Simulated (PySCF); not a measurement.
Compound: CH₇BClNSi.
Atom-mapped SMILES: `[NH2:1][B:2]([Cl:3])[CH2:4][SiH3:5]` (hydrogens: H6, H7 on N1; H8, H9 on C4; H10, H11, H12 on Si5)

Method: PySCF, PBE0-D3(BJ)/def2-SVP geometry optimisation, gas phase; density fitting, grid level 1; the optimiser is geomeTRIC in internal coordinates, started from a GFN2-xTB structure with every atom displaced at random (about 0.01 Å).

Step 0: E = -23700.4658 eV
```
atom  x, y, z in Å  |  force x, y, z in eV/Å
N1     -1.9644    0.1975    0.6468   -1.778   1.567   0.963
B2     -1.0132   -0.6185    0.1263    2.042  -0.410   0.124
Cl3    -1.5124   -1.6946   -1.1625   -0.126  -0.600  -0.662
C4      0.5200   -0.5706    0.5964   -1.291   0.594   0.131
Si5     1.5607    0.5138   -0.5402   -0.070  -0.165   1.283
H6     -1.8205    0.8908    1.3789    0.258  -0.297  -0.190
H7     -2.9291    0.2248    0.3194    0.317  -0.196  -0.044
H8      0.9435   -1.5645    0.5988    0.316  -0.703  -0.050
H9      0.5695   -0.1848    1.6408    0.116  -0.018  -0.391
H10     1.5470    0.0188   -1.8931   -0.007  -0.313  -1.001
H11     1.0486    1.8930   -0.4842   -0.130   0.447  -0.096
H12     2.9406    0.5001   -0.0011    0.353   0.094  -0.066
```

Step 1: E = -23700.5592 eV
```
atom  x, y, z in Å  |  force x, y, z in eV/Å
N1     -2.0310    0.2686    0.6402    0.699  -0.602  -0.014
B2     -1.0293   -0.5650    0.1288   -0.276  -0.060  -0.542
Cl3    -1.4779   -1.6689   -1.2296    0.044   0.213   0.267
C4      0.4641   -0.5367    0.5879    0.125  -0.178   0.012
Si5     1.5878    0.4971   -0.5233    0.069  -0.018  -0.127
H6     -1.8256    0.7675    1.4869   -0.171   0.392   0.278
H7     -3.0043    0.1572    0.4172   -0.278   0.071  -0.108
H8      0.8766   -1.5636    0.5937   -0.042   0.130  -0.032
H9      0.5824   -0.1324    1.6032   -0.033   0.072   0.151
H10     1.6661   -0.0491   -1.9153   -0.072   0.004   0.074
H11     1.1013    1.9100   -0.5926   -0.030  -0.010   0.011
H12     2.9800    0.5212    0.0293   -0.036  -0.013   0.029
```

Q: Estimate the geometry and energy of step 2. (The exact step hangs on the optimiser's Hessian estimate; all steps are aligned on step 1, rigid shifts and turns removed.)

A: E = -23700.5803 eV, largest force 0.441 eV/Å
```
atom  x, y, z in Å  |  force x, y, z in eV/Å
N1     -2.0022    0.2455    0.6781   -0.406  -0.173  -0.001
B2     -1.0081   -0.5735    0.1397    0.083   0.191   0.037
Cl3    -1.4779   -1.6459   -1.2214   -0.004   0.092   0.126
C4      0.4875   -0.5539    0.5947    0.077  -0.056   0.108
Si5     1.5856    0.4935   -0.5248    0.021  -0.004  -0.024
H6     -1.9389    0.8589    1.4818    0.362  -0.108  -0.090
H7     -2.9568    0.1457    0.3590   -0.056   0.040  -0.110
H8      0.9016   -1.5758    0.5789    0.012   0.010  -0.010
H9      0.6089   -0.1601    1.6193   -0.057   0.000  -0.035
H10     1.6232   -0.0464   -1.9167   -0.029  -0.001   0.003
H11     1.0829    1.9018   -0.5693   -0.004   0.004  -0.004
H12     2.9844    0.5160    0.0070   -0.001   0.005   0.000
```

The energy changes by -0.0211 eV. The first-order estimate −F·Δx gives -0.0822 eV and the mean of the old and new forces, exact on a quadratic surface, -0.0170 eV. The step makes an angle of 72° with the force vector and moves no atom by more than 0.146 Å.

The cost below is that of the whole optimisation. On Arm Neoverse V1, one thread, no GPU (shared host), this took 38 s of wall time and 0.47 GiB of memory at its peak.
